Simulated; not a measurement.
Species: the polonium ion Po20+. Configuration: [Kr] 4d10 4f14 5s2 5p2.

Calculated with a radial shooting solver on a logarithmic mesh with Libxc functionals: non-relativistic Kohn-Sham, LB94 model potential, spin-polarised, spherical densities, point nucleus; open shells are filled with parallel spins first (spin-orbit coupling, left out, can overturn this in heavy ions); relativity is left out, which matters for an element this heavy.

Energy parts (hartree):
| part | energy |
|---|---|
| kinetic | 20562.1802 |
| electron-nucleus | -47763.5530 |
| Hartree | 7028.5603 |
(The LB94 potential has no energy functional, so no total or exchange-correlation energy is given.)

Orbitals (lengths in bohr, moments of r in powers of bohr; r(90%) holds 90 % of the orbital's charge):
| orbital | occ. | eigenvalue (hartree) | <r^4> | <1/r> | r(90%) |
|---|---|---|---|---|---|
| 1s up | 1 | -3078.554 | 4.716e-07 | 83.49 | 0.0320 |
| 1s down | 1 | -3078.553 | 4.716e-07 | 83.49 | 0.0320 |
| 2s up | 1 | -537.0314 | 0.00007486 | 19.72 | 0.116 |
| 2s down | 1 | -537.0227 | 0.00007486 | 19.72 | 0.116 |
| 2p up | 3 | -518.6491 | 0.00004661 | 19.77 | 0.103 |
| 2p down | 3 | -518.6339 | 0.00004661 | 19.77 | 0.103 |
| 3s up | 1 | -142.7999 | 0.002475 | 7.695 | 0.276 |
| 3s down | 1 | -142.7895 | 0.002475 | 7.695 | 0.276 |
| 3p up | 3 | -133.9225 | 0.002167 | 7.661 | 0.268 |
| 3p down | 3 | -133.9107 | 0.002167 | 7.660 | 0.268 |
| 3d up | 5 | -117.3104 | 0.001413 | 7.605 | 0.241 |
| 3d down | 5 | -117.3008 | 0.001413 | 7.605 | 0.241 |
| 4s up | 1 | -45.47852 | 0.05127 | 3.414 | 0.586 |
| 4s down | 1 | -45.47277 | 0.05144 | 3.411 | 0.586 |
| 4p up | 3 | -41.51947 | 0.05373 | 3.338 | 0.594 |
| 4p down | 3 | -41.51546 | 0.05392 | 3.335 | 0.595 |
| 4d up | 5 | -34.18418 | 0.05852 | 3.183 | 0.610 |
| 4d down | 5 | -34.18409 | 0.05875 | 3.180 | 0.610 |
| 4f down | 7 | -24.17305 | 0.06742 | 2.922 | 0.635 |
| 4f up | 7 | -24.17073 | 0.06716 | 2.925 | 0.634 |
| 5s up | 1 | -20.37460 | 0.7349 | 1.672 | 1.13 |
| 5s down | 1 | -20.37078 | 0.7241 | 1.682 | 1.13 |
| 5p up | 2 | -18.79904 | 0.8450 | 1.608 | 1.18 |
| 5p down | 0 | -18.78641 | 0.8318 | 1.619 | 1.17 |

The highest occupied level is 5p up at -511.55 eV. The density falls to 0.001 e/bohr^3 at r = 1.76 bohr.

The calculation behind this took 0.16 s (wall time) on one thread (processor not recorded).
